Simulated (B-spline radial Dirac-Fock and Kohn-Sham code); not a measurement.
## Form factor and incoherent scattering function of Ga¹⁸⁺

System: Ga¹⁸⁺, 1s2 2s2 2p6 3s2 3p1.

The run's input, task.json:

```json
{"items": [{
  "Z": 31,
  "q": 18,
  "cfg": [[1, 0, 2], [2, 0, 2], [2, 1, 6], [3, 0, 2], [3, 1, 1]],
  "A": 69,
  "rrms": 3.9973,
  "do": ["scatter"],
  "s": [0.0, 0.06, 0.07, 0.09, 0.11, 0.13, 0.16, 0.2, 0.24, 0.3, 0.37, 0.45, 0.55, 0.67, 0.83, 1.01, 1.24, 1.52, 1.86, 2.28, 2.79, 3.42, 4.19],
  "pz": [0, 0.1, 0.14, 0.19, 0.26, 0.35, 0.49, 0.67, 0.92, 1.3, 1.7, 2.4, 3.3, 4.5, 6.1, 8.4, 12.0, 16.0, 22.0, 30.0, 41.0],
  "hv_scatter": [1000, 5000, 8047.8, 20000, 50000, 200000, 500000, 1000000]
}]}
```

Command: `python xray_run.py task.json out`

Model: Dirac-Fock densities. Program: a radial finite-basis atomic code. f₀ is the Fourier transform of the spherical electron density, S the Waller-Hartree incoherent function, and s = sin θ/λ. The electron scattering factor follows from the Mott-Bethe formula f_e = 0.023934 Å⁻¹·(Z − f₀)/s².

```
s (Å⁻¹)      f₀       S  f_e (Å)
      0  13.000   0.000        –
   0.06  12.963   0.054  119.913
   0.07  12.950   0.073   88.164
   0.09  12.918   0.120   53.429
   0.11  12.878   0.178   35.846
   0.13  12.830   0.247   25.732
   0.16  12.745   0.368   17.067
    0.2  12.606   0.562   11.006
   0.24  12.441   0.787    7.712
    0.3  12.149   1.170    5.013
   0.37  11.754   1.659    3.365
   0.45  11.250   2.238    2.334
   0.55  10.576   2.938    1.616
   0.67   9.757   3.695    1.133
   0.83   8.733   4.542    0.774
   1.01   7.739   5.340    0.546
   1.24   6.712   6.248    0.378
   1.52   5.701   7.261    0.262
   1.86   4.649   8.339    0.182
   2.28   3.540   9.408    0.126
   2.79   2.541  10.329    0.088
   3.42   1.811  11.038    0.060
   4.19   1.389  11.562    0.040
```

f₀ starts at the number of electrons, 13, and has fallen to half at s ≈ 1.30 Å⁻¹. The sum of ⟨r²⟩ over the electrons is 1.383 bohr². For an ion f_e diverges as s goes to zero, because of the net charge.

Values without a named source are computed, but for edge energies of neutral atoms, which are taken from tables.
